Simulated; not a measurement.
The numbers below are computed, except where a source is named.
Pu28+, configuration [Kr] 4d10 4f14 5s2 5p4 (the NIST ground configuration).

Level of theory: non-relativistic Kohn-Sham, PBE, spin-polarised, spherical densities, point nucleus; open shells are filled with parallel spins first (spin-orbit coupling, left out, can overturn this in heavy ions); relativity is left out, which matters for an element this heavy (a radial shooting solver on a logarithmic mesh with Libxc functionals).

Energy parts (eV):
total: -726251.00
kinetic: 726140.12
electron-nucleus: -1671799.57
Hartree: 230860.41
exchange-correlation: -11451.96

Orbitals (lengths in bohr, moments of r in powers of bohr; r(90%) holds 90 % of the orbital's charge):
| orbital | occ. | eigenvalue (eV) | <r> | <1/r> | r(90%) | <r^2> |
|---|---|---|---|---|---|---|
| 1s up | 1 | -105813.0 | 0.01608 | 93.44 | 0.0286 | 0.0003456 |
| 1s down | 1 | -105812.4 | 0.01608 | 93.44 | 0.0286 | 0.0003456 |
| 2s up | 1 | -19056.67 | 0.06725 | 22.18 | 0.103 | 0.005295 |
| 2s down | 1 | -19056.37 | 0.06725 | 22.18 | 0.103 | 0.005295 |
| 2p up | 3 | -18476.99 | 0.05669 | 22.23 | 0.0913 | 0.003885 |
| 2p down | 3 | -18476.47 | 0.05669 | 22.23 | 0.0913 | 0.003885 |
| 3s up | 1 | -5384.424 | 0.1670 | 8.761 | 0.243 | 0.03174 |
| 3s down | 1 | -5384.058 | 0.1670 | 8.761 | 0.243 | 0.03174 |
| 3p up | 3 | -5099.968 | 0.1582 | 8.728 | 0.235 | 0.02891 |
| 3p down | 3 | -5099.509 | 0.1582 | 8.728 | 0.235 | 0.02891 |
| 3d up | 5 | -4569.549 | 0.1369 | 8.682 | 0.211 | 0.02181 |
| 3d down | 5 | -4569.102 | 0.1369 | 8.682 | 0.211 | 0.02181 |
| 4s up | 1 | -1900.678 | 0.3524 | 4.017 | 0.500 | 0.1395 |
| 4s down | 1 | -1899.919 | 0.3523 | 4.017 | 0.500 | 0.1394 |
| 4p up | 3 | -1767.934 | 0.3509 | 3.945 | 0.504 | 0.1392 |
| 4p down | 3 | -1767.116 | 0.3508 | 3.946 | 0.503 | 0.1391 |
| 4d up | 5 | -1520.593 | 0.3449 | 3.806 | 0.507 | 0.1363 |
| 4d down | 5 | -1519.736 | 0.3447 | 3.808 | 0.506 | 0.1361 |
| 4f up | 7 | -1177.928 | 0.3267 | 3.595 | 0.499 | 0.1234 |
| 4f down | 7 | -1177.077 | 0.3264 | 3.597 | 0.498 | 0.1231 |
| 5s up | 1 | -908.0103 | 0.6677 | 2.063 | 0.927 | 0.4953 |
| 5s down | 1 | -903.1849 | 0.6676 | 2.065 | 0.927 | 0.4954 |
| 5p up | 3 | -850.5384 | 0.6812 | 2.004 | 0.950 | 0.5173 |
| 5p down | 1 | -845.7254 | 0.6813 | 2.005 | 0.951 | 0.5176 |
| 5d up | 0 | -746.6029 | 0.7088 | 1.889 | 1.000 | 0.5635 |
| 5d down | 0 | -741.9060 | 0.7093 | 1.888 | 1.00 | 0.5646 |
| 6s up | 0 | -536.3129 | 1.095 | 1.261 | 1.50 | 1.331 |
| 6s down | 0 | -534.2348 | 1.097 | 1.259 | 1.50 | 1.335 |

The highest occupied level is 5p down at -845.73 eV. Virial ratio -V/T = 2.00015. Summed over all electrons, <r^2> = 7.751 bohr^2, which gives a Langevin (diamagnetic) susceptibility term of -6.14 x 10^-6 cm^3/mol. The electron density at the nucleus is 6.002e+05 e/bohr^3. The spin density at the nucleus is -2.974 e/bohr^3 (1s -1.813, 2s 0.237, 3s 0.445, 4s -0.339, 5s -1.504). The density falls to 0.001 e/bohr^3 at r = 1.51 bohr. For comparison, the ionisation energy in NIST's Atomic Spectra Database is 890 eV (theoretical). In exact Kohn-Sham theory the highest level is minus the ionisation energy; the functional's error, spin-orbit coupling or QED terms that a run lacks, the filling of open shells and the uncertainty of a tabulated value can all part the two.

The calculation behind this needed 0.22 s of wall time on one thread (processor not recorded).
